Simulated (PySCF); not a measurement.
Isomers of C5H10N2OSi.

All values: PBE0/def2-SVPD (PySCF) at PBE0-D3(BJ)/def2-SVP geometries, gas phase, one conformer each. Core orbitals are frozen in the response; Δα² is half the sum of the squared differences of the principal polarisabilities.

Question: Rank by polarisability anisotropy Δα, highest first.
A. `[CH:1]#[C:2][Si:3]1([O:4][CH3:5])[NH:6][CH2:7][CH2:8][NH:9]1` with C2–Si3–O4–C5 32°, C2–Si3–N6–C7 -131°, Si3–N6–C7–C8 30°, N6–C7–C8–N9 -37°, C7–C8–N9–Si3 29°
B. `[CH3:1][CH2:2][O:3][SiH2:4][n:5]1[cH:6][cH:7][n:8][cH:9]1` with C1–C2–O3–Si4 174°, C2–O3–Si4–N5 -56°, O3–Si4–N5–C6 -66°
C. `[CH3:1][O:2][C@:3]1([C:4]#[N:5])[CH2:6][CH2:7][NH:8][SiH2:9]1` with C1–O2–C3–C4 60°, O2–C3–C6–C7 -68°, C3–C6–C7–N8 -45°, C6–C7–N8–Si9 25°, C7–N8–Si9–C3 0°
D. `[CH2:1]=[N:2][Si@H:3]([CH3:4])[O:5][CH2:6][CH2:7][C:8]#[N:9]` with C1–N2–Si3–C4 -122°, N2–Si3–O5–C6 -23°, Si3–O5–C6–C7 -90°, O5–C6–C7–C8 67°
E. `[CH3:1][NH:2][Si@@H:3]([NH2:4])[c:5]1[cH:6][cH:7][cH:8][o:9]1` with C1–N2–Si3–N4 104°, N2–Si3–N4–H -83° and 127°, N2–Si3–C5–C6 26°
F. `[N:1]#[C:2][Si@@H:3]([OH:4])[N:5]1[CH2:6][CH2:7][CH2:8][CH2:9]1` with C2–Si3–O4–H 53°, C2–Si3–N5–C6 151°, Si3–N5–C6–C7 173°, N5–C6–C7–C8 27°, C6–C7–C8–C9 -39°, C7–C8–C9–N5 36°

Answer: E (6.99 Å³), A (4.76 Å³), F (3.94 Å³), B (3.53 Å³), D (3.28 Å³), C (2.71 Å³).

Question: Rank by vertical ionisation energy (ΔSCF), lowest first.
A. `[CH:1]#[C:2][Si:3]1([O:4][CH3:5])[NH:6][CH2:7][CH2:8][NH:9]1` with C2–Si3–O4–C5 32°, C2–Si3–N6–C7 -131°, Si3–N6–C7–C8 30°, N6–C7–C8–N9 -37°, C7–C8–N9–Si3 29°
B. `[CH3:1][O:2][c:3]1[cH:4][cH:5][cH:6][n:7]1[SiH2:8][NH2:9]` with C1–O2–C3–C4 0°, C6–N7–Si8–N9 1°, N7–Si8–N9–H 74° and -77°
C. `[CH3:1][O:2][CH2:3][c:4]1[cH:5][n:6][cH:7][n:8]1[SiH3:9]` with C1–O2–C3–C4 73°, O2–C3–C4–C5 -138°
D. `[CH2:1]=[N:2][Si@H:3]([CH3:4])[O:5][CH2:6][CH2:7][C:8]#[N:9]` with C1–N2–Si3–C4 -122°, N2–Si3–O5–C6 -23°, Si3–O5–C6–C7 -90°, O5–C6–C7–C8 67°
E. `[N:1]#[C:2][Si@@H:3]([OH:4])[N:5]1[CH2:6][CH2:7][CH2:8][CH2:9]1` with C2–Si3–O4–H 53°, C2–Si3–N5–C6 151°, Si3–N5–C6–C7 173°, N5–C6–C7–C8 27°, C6–C7–C8–C9 -39°, C7–C8–C9–N5 36°

Answer: B (7.28 eV), A (8.32 eV), C (8.54 eV), E (8.68 eV), D (9.04 eV).

Question: Rank by HOMO–LUMO gap, lowest first.
A. `[N:1]#[C:2][Si@@H:3]([OH:4])[N:5]1[CH2:6][CH2:7][CH2:8][CH2:9]1` with C2–Si3–O4–H 53°, C2–Si3–N5–C6 151°, Si3–N5–C6–C7 173°, N5–C6–C7–C8 27°, C6–C7–C8–C9 -39°, C7–C8–C9–N5 36°
B. `[CH3:1][O:2][C@:3]1([C:4]#[N:5])[CH2:6][CH2:7][NH:8][SiH2:9]1` with C1–O2–C3–C4 60°, O2–C3–C6–C7 -68°, C3–C6–C7–N8 -45°, C6–C7–N8–Si9 25°, C7–N8–Si9–C3 0°
C. `[CH3:1][NH:2][Si@@H:3]([NH2:4])[c:5]1[cH:6][cH:7][cH:8][o:9]1` with C1–N2–Si3–N4 104°, N2–Si3–N4–H -83° and 127°, N2–Si3–C5–C6 26°
D. `[CH2:1]=[N:2][Si@H:3]([CH3:4])[O:5][CH2:6][CH2:7][C:8]#[N:9]` with C1–N2–Si3–C4 -122°, N2–Si3–O5–C6 -23°, Si3–O5–C6–C7 -90°, O5–C6–C7–C8 67°
E. `[CH3:1][O:2][c:3]1[cH:4][cH:5][cH:6][n:7]1[SiH2:8][NH2:9]` with C1–O2–C3–C4 0°, C6–N7–Si8–N9 1°, N7–Si8–N9–H 74° and -77°
F. `[CH3:1][CH2:2][O:3][SiH2:4][n:5]1[cH:6][cH:7][n:8][cH:9]1` with C1–C2–O3–Si4 174°, C2–O3–Si4–N5 -56°, O3–Si4–N5–C6 -66°

Answer: E (5.66 eV), D (6.10 eV), A (6.23 eV), C (6.41 eV), F (6.78 eV), B (7.08 eV).

All values together:

```
                SMILES  μ (D)  HOMO (eV)  LUMO (eV)  α (Å³)  Δα (Å³)  ΔSCF removal energy (eV)
  N#C[Si@@H](O)N1CCCC1   4.29      -6.89      -0.66   14.15     3.94                      8.68
    C=N[Si@H](C)OCCC#N   2.13      -7.06      -0.96   14.48     3.28                      9.04
CO[C@]1(C#N)CCN[SiH2]1   4.57      -7.06       0.02   14.55     2.71                      8.93
      CCO[SiH2]n1ccnc1   2.99      -6.80      -0.02   14.72     3.53                      8.79
   CN[Si@@H](N)c1ccco1   0.62      -6.61      -0.20   15.31     6.99                      8.25
      COc1cccn1[SiH2]N   0.58      -5.46       0.21   15.33     6.51                      7.28
      COCc1cncn1[SiH3]   2.83      -6.68       0.03   15.01     4.68                      8.54
     C#C[Si]1(OC)NCCN1   0.80      -6.51      -0.01   14.60     4.76                      8.32
```

Conformers: `[N:1]#[C:2][Si@@H:3]([OH:4])[N:5]1[CH2:6][CH2:7][CH2:8][CH2:9]1` with C2–Si3–O4–H 53°, C2–Si3–N5–C6 151°, Si3–N5–C6–C7 173°, N5–C6–C7–C8 27°, C6–C7–C8–C9 -39°, C7–C8–C9–N5 36°; `[CH2:1]=[N:2][Si@H:3]([CH3:4])[O:5][CH2:6][CH2:7][C:8]#[N:9]` with C1–N2–Si3–C4 -122°, N2–Si3–O5–C6 -23°, Si3–O5–C6–C7 -90°, O5–C6–C7–C8 67°; `[CH3:1][O:2][C@:3]1([C:4]#[N:5])[CH2:6][CH2:7][NH:8][SiH2:9]1` with C1–O2–C3–C4 60°, O2–C3–C6–C7 -68°, C3–C6–C7–N8 -45°, C6–C7–N8–Si9 25°, C7–N8–Si9–C3 0°; `[CH3:1][CH2:2][O:3][SiH2:4][n:5]1[cH:6][cH:7][n:8][cH:9]1` with C1–C2–O3–Si4 174°, C2–O3–Si4–N5 -56°, O3–Si4–N5–C6 -66°; `[CH3:1][NH:2][Si@@H:3]([NH2:4])[c:5]1[cH:6][cH:7][cH:8][o:9]1` with C1–N2–Si3–N4 104°, N2–Si3–N4–H -83° and 127°, N2–Si3–C5–C6 26°; `[CH3:1][O:2][c:3]1[cH:4][cH:5][cH:6][n:7]1[SiH2:8][NH2:9]` with C1–O2–C3–C4 0°, C6–N7–Si8–N9 1°, N7–Si8–N9–H 74° and -77°; `[CH3:1][O:2][CH2:3][c:4]1[cH:5][n:6][cH:7][n:8]1[SiH3:9]` with C1–O2–C3–C4 73°, O2–C3–C4–C5 -138°; `[CH:1]#[C:2][Si:3]1([O:4][CH3:5])[NH:6][CH2:7][CH2:8][NH:9]1` with C2–Si3–O4–C5 32°, C2–Si3–N6–C7 -131°, Si3–N6–C7–C8 30°, N6–C7–C8–N9 -37°, C7–C8–N9–Si3 29°.

Q: By how much does the ΔSCF value exceed −ε(HOMO) over the species that have both?

A: By 1.64 to 1.99 eV, 1.84 eV on average, over 8 species.

Time and hardware: 8 timed runs behind this (TDDFT PBE0/def2-SVPD; inputs of 19 atoms) needed 3.9 to 13 min of wall time each (median 9.1 min), on one thread of various AMD EPYC, Arm Neoverse and Intel Xeon processors. The hosts were shared with other jobs.
